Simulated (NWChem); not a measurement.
```tsv
	SMILES	formula	geometry optimised at
A	[NH2][Sn][Cl]	SnNH2Cl, singlet	PBE0/def2-SVP
B	Br	HBr	PBE0/def2-SVP
C	[Ca]=[O]	CaO	B3LYP/6-31G* (spherical d)
D	[Si](Cl)N	SiNH2Cl, singlet	PBE0/def2-SVP
```

**Question.** Rank by lowest singlet excitation energy, lowest first, as NWChem gives it at B3LYP/def2-SVPD, TDA; def2 core potentials past Kr. Flexible species stand in one conformer each, which need not be the lowest.

**Answer.** C (0.92 eV), A (4.39 eV), D (4.80 eV), B (6.54 eV)
